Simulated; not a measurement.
Results of a calculation; reference values are marked as such.
Q: The fermium ion Fm13+ is in [Hg] 5f6 6p1. Level of theory: scalar-relativistic Kohn-Sham, PBE, spin-polarised, spherical densities, finite nucleus; Fermi nuclear charge, rms radius of each element as measured or else 0.836 A^(1/3) + 0.57 fm (a radial shooting solver on a logarithmic mesh with Libxc functionals). Open shells are filled with parallel spins first. One electron is removed from 6s, 5d, 5f, 6p in turn, with full relaxation. Which removal costs least, and what does each cost?

A: 6p 228.20 eV; 5f 238.93 eV; 6s 272.55 eV; 5d 376.77 eV. The 6p electron leaves first.

Run times: 5 timed runs behind this needed 0.33 to 0.35 s of wall time each (median 0.34 s), on one thread (processor not recorded).
